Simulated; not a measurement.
`BC([SiH3])BCl` + `[SiH3][SiH2]CS` → `B[SiH2]CS` + `[SiH3]C([SiH3])BCl`  (redistribution)

Calculated with an electronic-structure code (gas phase, PBE0-D4/def2-TZVP geometries, no zero-point term in ΔE). CCSD(T)/CBS is the MP2 limit (def2-TZVPP, def2-QZVPP) plus CCSD(T) − MP2 in def2-TZVPP, frozen cores. Functionals use def2-TZVPP. B3LYP here is the variant with VWN-RPA as its local correlation; programs differ in this. Each species was taken in one conformer, which may not be the lowest.

`BC([SiH3])BCl`:

Z-matrix (Å, degrees):
```
Si
C 1 1.914
B 1 2.468 2 38.7
H 1 1.481 2 107.9 3 -136.9
H 1 1.494 2 108.7 3 -19.4
H 1 1.480 2 111.7 3 100.3
B 2 1.530 1 106.8 3 -116.5
H 2 1.091 1 107.7 3 117.8
H 3 1.195 1 118.4 2 -108.0
H 3 1.198 1 97.8 2 122.2
Cl 7 1.754 2 120.9 1 -120.9
H 7 1.193 2 122.5 1 59.7
```

`[SiH3][SiH2]CS`:

Cartesian coordinates in Å:
```
Si 2.094 0.358 0.386
Si -0.236 0.602 0.277
C -1.066 -0.978 -0.326
S -2.862 -0.790 -0.476
H 2.734 1.615 0.859
H 2.454 -0.740 1.325
H 2.643 0.022 -0.956
H -0.778 0.959 1.614
H -0.573 1.699 -0.674
H -0.635 -1.333 -1.264
H -0.918 -1.766 0.417
H -2.856 0.353 -1.181
```

`B[SiH2]CS`:

Cartesian coordinates in Å:
```
B 1.428 -1.478 -0.866
Si -0.122 -0.202 -0.817
C -0.367 0.616 0.866
S -1.773 1.747 0.821
H 2.130 -1.697 0.078
H 1.680 -2.057 -1.881
H 0.089 0.855 -1.848
H -1.366 -0.939 -1.187
H -0.529 -0.167 1.611
H 0.549 1.153 1.126
H -1.720 2.169 2.096
```

`[SiH3]C([SiH3])BCl`:

Cartesian coordinates in Å:
```
Si -0.687 -0.860 -1.270
C 0.388 -0.349 0.193
Si -0.685 0.624 1.401
B 1.540 0.535 -0.297
Cl 3.215 0.086 -0.045
H -1.242 0.347 -1.934
H 0.112 -1.631 -2.258
H -1.806 -1.711 -0.789
H 0.740 -1.256 0.697
H -1.797 -0.238 1.879
H 0.117 1.066 2.571
H -1.251 1.819 0.723
H 1.356 1.567 -0.871
```

CCSD(T)/CBS gives +47.5 kJ/mol.

Q: Another level gave +30.5 kJ/mol. Which?
A. B3LYP-D4/def2-TZVPP
B. SCS-MP2/def2-TZVPP
C. PBE0/def2-TZVPP
D. HF/def2-TZVPP

A: D. HF/def2-TZVPP 30.5, B3LYP-D4 48.4, PBE0 58.1, SCS-MP2/def2-TZVPP 42.2 kJ/mol.

Largest T1 diagnostic among the species: 0.012.

From PBE to PBE0 (25 % exact exchange), in def2-TZVPP and without D4, ΔE moves by −4.6 kJ/mol. In def2-TZVPP, CCSD(T) changes the Hartree–Fock value by +16.1 kJ/mol (the triples alone add +3.4 kJ/mol) and MP2 changes it by +16.8 kJ/mol.

CCSD(T)/CBS has its own doubt, a few kJ/mol and more with outer-core shells, so smaller differences from it don't rank the levels.

Wall-clock times of runs on species here (11 to 13 atoms): PBE0-D4/def2-TZVPP single point (4 runs), 2 to 8 s each on 2 to 4 threads; B3LYP-D4/def2-TZVPP single point (4 runs), 3.3 to 13 s each on 2 to 4 threads; MP2/def2-QZVPP single point (4 runs), 14 to 58 s each on 2 to 4 threads; PBE0-D4/def2-TZVP relaxation (4 runs), 14 to 67 s each on 2 to 4 threads; PBE0-D4/def2-TZVP vibrational analysis, 3.8 min on 2 threads; CCSD(T)/def2-TZVPP single point (4 runs), 53 s to 10 min each on 2 to 4 threads. They ran on various Arm Neoverse and Intel Xeon processors. The hosts were shared with other jobs. The program was a development build.
